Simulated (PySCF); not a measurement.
Spectrum to structure. The calculation used TDDFT B3LYP/def2-SVPD, vertical, gas phase, core orbitals frozen in the response (PySCF). Geometries: GFN2-xTB, one conformer each.

| state | E (eV) | f | main configurations (H = HOMO, L = LUMO) |
| --- | --- | --- | --- |
| S1 | 4.81 | 0.056 | H→L (97%) |
| S2 | 5.59 | 0.014 | H-1→L (98%) |
| S3 | 6.01 | 0.012 | H→L+1 (96%) |
| S4 | 6.46 | 0.024 | H→L+2 (95%) |
| S5 | 6.52 | 0.013 | H-2→L (54%), H→L+4 (21%), H→L+3 (15%) |
| S6 | 6.72 | 0.013 | H→L+3 (80%) |
| S7 | 6.90 | 0.020 | H→L+4 (50%), H-3→L (20%), H→L+5 (16%) |
| S8 | 7.01 | 0.0077 | H-3→L (57%), H→L+5 (34%) |

Orbital energies (eV): HOMO-3 -9.29, HOMO-2 -8.63, HOMO-1 -7.65, HOMO -6.35, LUMO -1.10, LUMO+1 0.53, LUMO+2 0.94.

Question: Which candidate is it? All have the formula C6H8O.
A. `C/C=C1C=C\1OC`
B. `OCC1C=CC=C1`
C. `C(C(=O)C)C#CC`

Answer: B. Its S1, at 4.81 eV, is the highest among the candidates; the nearest of the others has S1 at 4.50 eV. S1 is HOMO→LUMO (97%). Löwdin shares by element: HOMO carbon 85% or more (atoms not listed hold the other 15%); LUMO carbon 70% or more (atoms not listed hold the other 30%). At the same level the other candidates give, for their lowest levels:
- `CC#CCC(C)=O`: 4.37 eV (f 0.000); 5.68 eV (f 0.007); 5.94 eV (f 0.000); 6.18 eV (f 0.007); 6.53 eV (f 0.002); T1 3.85 eV; HOMO -6.86, LUMO -0.84 eV
- `C/C=C1C=C\1OC`: 4.50 eV (f 0.033); 4.64 eV (f 0.000); 5.28 eV (f 0.002); 5.60 eV (f 0.000); 5.93 eV (f 0.007); T1 3.41 eV; HOMO -5.23, LUMO 0.01 eV

Shape of the structure used: `[OH:1][CH2:2][CH:3]1[CH:4]=[CH:5][CH:6]=[CH:7]1`: O1–C2–C3–C4 55°, H–O1–C2–C3 50°.
Triplets come from the Tamm–Dancoff approximation.

Timing: 3 timed runs behind this (TDDFT B3LYP/def2-SVPD; inputs of 15 atoms) needed 29 to 32 s of wall time each, on one thread (processor not recorded).
